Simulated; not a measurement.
Program: an electronic-structure code. Geometries: PBE0-D4/def2-TZVP. ΔE: electronic, gas phase. CCSD(T)/CBS adds triple-zeta CCSD(T) − MP2 to the extrapolated MP2 energy (def2 sets, frozen cores). This one scheme is used for every species. DFT in def2-TZVPP. One conformer a species, not always the lowest.

Reaction (formal exchange of groups at a C–C bond): `C#CCOC(=O)OC` + `O=CO` → `C#CC(=O)O` + `COC(=O)OC`

`C#CCOC(=O)OC`:

```xyz
14

C     0.284   -2.326   -2.357
C    -0.450   -1.529   -1.844
C    -1.352   -0.569   -1.231
O    -1.087   -0.392    0.161
C    -0.122    0.487    0.442
O     0.471    1.162   -0.353
O     0.052    0.489    1.756
C     1.048    1.396    2.219
H     0.942   -3.029   -2.811
H    -1.283    0.392   -1.744
H    -2.380   -0.931   -1.280
H     1.075    1.273    3.299
H     2.017    1.156    1.782
H     0.784    2.422    1.959
```

`O=CO`:

```xyz
5

O     0.602    1.110    0.435
C     0.417    0.009    0.010
O    -0.780   -0.536   -0.218
H     1.208   -0.708   -0.252
H    -1.447    0.124    0.024
```

`C#CC(=O)O`:

Cartesian coordinates in Å:
```
C -0.174 -1.872 0.378
C 0.022 -0.718 0.122
C 0.321 0.658 -0.200
O 1.400 1.047 -0.551
O -0.753 1.444 -0.060
H -0.346 -2.899 0.605
H -0.470 2.340 -0.293
```

`COC(=O)OC`:

Cartesian coordinates in Å:
```
C 1.361 0.351 1.839
O 1.132 0.533 0.446
C 0.000 0.000 0.000
O -0.807 -0.598 0.661
O -0.086 0.242 -1.303
C -1.257 -0.274 -1.924
H 1.415 -0.710 2.085
H 0.564 0.812 2.424
H 2.312 0.837 2.045
H -1.180 0.003 -2.973
H -2.153 0.163 -1.480
H -1.302 -1.359 -1.820
```

```
    level  ΔE (eV)
r2SCAN-D4    -0.09
  ωB97X-V    -0.03
```

(1) What does CCSD(T)/CBS give? (Estimate.)

Largest T1 diagnostic among the species: 0.016.

Answers

(1) Computed: -0.03 eV. The listed levels differ from it by -0.06, 0.00 eV.

CCSD(T)/CBS has its own doubt, a few kJ/mol and more with outer-core shells, so smaller differences from it don't rank the levels.

Wall times of runs on species here (5 to 14 atoms): PBE0-D4/def2-TZVPP single point (4 runs), 1.4 to 3.4 s each on 2 to 4 threads, plus one NVIDIA H100 GPU for one of the runs; PBE0-D4/def2-TZVP vibrational analysis (3 runs), 51 to 91 s each on 2 to 4 threads. They ran on various AMD EPYC processors (where recorded). Some hosts and some GPUs were shared, and the program was a development build.
